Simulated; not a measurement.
The numbers below are computed, except where a source is named.
Species: neutral livermorium. Configuration: [Rn] 5f14 6d10 7s2 7p4 (a chosen configuration; the ground configuration is not known). Code: a radial shooting solver on a logarithmic mesh with Libxc functionals. Model: Dirac Kohn-Sham, BLYP, spin-unpolarised, spherical densities, finite nucleus; open shells fill j = l - 1/2 first; Fermi nuclear charge, rms radius 6.12 fm (estimated from 0.836 A^(1/3) + 0.57 fm).

Unscreened Slater integrals over Kohn-Sham orbitals (hartree). Large and small components are both included.

integral            value
F0(7p3/2,7p3/2)   0.26051
F2(7p3/2,7p3/2)   0.13763
F0(7p3/2,7p1/2)   0.30166
G2(7p3/2,7p1/2)   0.12422
F0(7p3/2,7s1/2)   0.31483
G1(7p3/2,7s1/2)   0.11832
F0(7p3/2,6d5/2)   0.32794
F2(7p3/2,6d5/2)  0.098514
G1(7p3/2,6d5/2)  0.036816
G3(7p3/2,6d5/2)  0.030352
F0(7p1/2,7p1/2)   0.38012
F0(7p1/2,7s1/2)   0.41150
G1(7p1/2,7s1/2)   0.27443
F0(7p1/2,6d5/2)   0.44858
G3(7p1/2,6d5/2)   0.10209
F0(7s1/2,7s1/2)   0.45387
F0(7s1/2,6d5/2)   0.50996
G2(7s1/2,6d5/2)   0.17954
F0(6d5/2,6d5/2)   0.61806
F2(6d5/2,6d5/2)   0.33116
F4(6d5/2,6d5/2)   0.22388

The run behind this needed 0.26 s of wall time on one thread (processor not recorded).
